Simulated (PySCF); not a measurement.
C3H6Se.
Bonds: Se1–C2, C2–C3, C3–C4, C2–C4. Hydrogens: H5 on Se1; H6 on C2; H7, H8 on C3; H9, H10 on C4.

Computed with PBE0-D3(BJ)/def2-SVP geometry optimisation, gas phase in PySCF.

(1) What internal coordinates does the optimisation give?

## Answers

(1) 
```json
{"bond": "Se1–C2", "length (Å)": "1.923"}
{"bond": "C2–C3, C2–C4", "length (Å)": "1.500"}
{"bond": "C3–C4", "length (Å)": "1.498"}
{"bond": "Se1–H5", "length (Å)": "1.473"}
{"bond": "C2–H6", "length (Å)": "1.094"}
{"bond": "C3–H7, C4–H10", "length (Å)": "1.094"}
{"bond": "C3–H8, C4–H9", "length (Å)": "1.093"}
```

Bonds in one row agree within 0.01 Å and their mean is given. A selection of angles:
```json
{"angle": "C2–Se1–H5", "degrees": "95.6"}
{"angle": "Se1–C2–C3", "degrees": "117.4"}
{"angle": "Se1–C2–C4", "degrees": "121.0"}
{"angle": "Se1–C2–H6", "degrees": "113.9"}
{"angle": "C3–C2–C4", "degrees": "59.9"}
{"angle": "C3–C2–H6", "degrees": "116.9"}
{"angle": "C2–C3–C4", "degrees": "60.0"}
{"angle": "C2–C3–H7", "degrees": "117.5"}
{"angle": "C2–C3–H8", "degrees": "117.8"}
{"angle": "C4–C3–H7", "degrees": "119.1"}
{"angle": "C4–C3–H8", "degrees": "117.5"}
{"angle": "H7–C3–H8", "degrees": "114.4"}
{"angle": "H9–C4–H10", "degrees": "114.7"}
```

Torsions: Se1–C2–C3–C4 -112° (anticlinal); Se1–C2–C4–C3 106° (anticlinal); H5–Se1–C2–C3 143° (anticlinal). The mirror-image conformer, all signs reversed, is as good.

Se1 (selenium bonded to C and H) is bent (angle 95.6°). All 3 C–C bonds measure 1.498 to 1.501 Å. The 3-membered ring C2–C3–C4 has internal angles of 59.9° to 60.1°.

Whether it is a minimum is left open (no frequencies). One conformer, not necessarily the lowest (H–Se1–C2–C3 143°).

The run took 23 s wall on AMD EPYC 9R14, one thread, on a shared host, and the process peaked at 0.43 GiB of memory. These figures are those of the optimisation.
